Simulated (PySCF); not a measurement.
Estimate the missing entries of this data sheet.

C₂H₈N₂O₂Si.
InChI=1S/C2H8N2O2Si/c1-2(5)6-7(3)4/h7H,3-4H2,1H3

Conformer (atom-mapped SMILES and torsion angles): `[CH3:1][C:2](=[O:3])[O:4][SiH:5]([NH2:6])[NH2:7]`: C1–C2–O4–Si5 -177°, C2–O4–Si5–N6 -176°, H–N6–Si5–O4 -31°, H–N6–Si5–O4 -177°, H–N7–Si5–O4 -68°, H–N7–Si5–O4 74°.

```tsv
property	level	value
point group	PBE0-D3(BJ)/def2-SVP	?
rotational constants A, B, C	PBE0-D3(BJ)/def2-SVP	4.116, 1.411, 1.135 GHz
dipole moment	PBE0/def2-SVPD	2.25 D
HOMO energy	PBE0/def2-SVPD	-7.62 eV
LUMO energy	PBE0/def2-SVPD	0.15 eV
lowest singlet excitation	TDDFT PBE0/def2-SVPD	?
strongest line among the 10 lowest singlet transitions	TDDFT PBE0/def2-SVPD	S3 at 6.82 eV (182 nm, f = 0.038)
lowest triplet excitation (Tamm–Dancoff)	TDA PBE0/def2-SVPD	5.24 eV
static isotropic polarisability	PBE0/def2-SVPD	72.1 au
vertical ionisation energy	ΔSCF PBE0/def2-SVPD	?
electronic spatial extent ⟨r²⟩ about the centre of nuclear charge	PBE0/def2-SVPD	1060 bohr²
13C chemical shifts (computed TMS as zero) by class	GIAO PBE0/pcSseg-1	?
1H chemical shifts (computed TMS as zero) by class	GIAO PBE0/pcSseg-1	?
isotropic shieldings of nuclei other than C and H, by class	GIAO PBE0/pcSseg-1	?
```

The electronic properties come from PySCF, for the isolated species, density fitting. Isolated species at its PBE0-D3(BJ)/def2-SVP geometry (one conformer only). NMR classes are plain means over equivalent atoms (diastereotopic ones count apart unless rotation or inversion swaps them), as if these changed places fast; in this geometry the members of some classes differ.

(1) Give the 13C chemical shifts (computed TMS as zero) by class.

(2) The 1H chemical shifts (computed TMS as zero) by class?

(3) The lowest singlet excitation?

(4) The vertical ionisation energy?

(5) Give the isotropic shieldings of nuclei other than C and H, by class.

(6) What is the point group?

Answers

(1) 177.0 (1 C), 23.3 (1 C) ppm.

(2) 5.12 (1 H), 1.96 (3 H), 0.72 (4 H) ppm.

(3) 5.77 eV (215 nm, f = 0.001).

(4) 9.45 eV.

(5) 239 (2 N), -134 (1 O), 85 (1 O), 385 (1 Si) ppm.

(6) C1.

With B = h/(8π²I), that is 505.379 GHz u Å² over I, the principal moments of inertia are 122.8, 358.1 and 445.1 u Å² (most abundant isotopes). The ΔSCF ionisation energy exceeds −ε(HOMO) by 1.83 eV with PBE0. No computed singlet falls in the visible range (750 to 380 nm, 1.65 to 3.26 eV); S1 lies 2.51 eV above its blue end. A dipole of 2.25 D is allowed in C1, and pure rotational transitions are dipole-allowed.

For the TDDFT job (PBE0/def2-SVPD), hardware: one thread, Arm Neoverse N1 (aarch64), on a shared host. Cost: 6.2 min wall, 0.90 GiB resident at most.
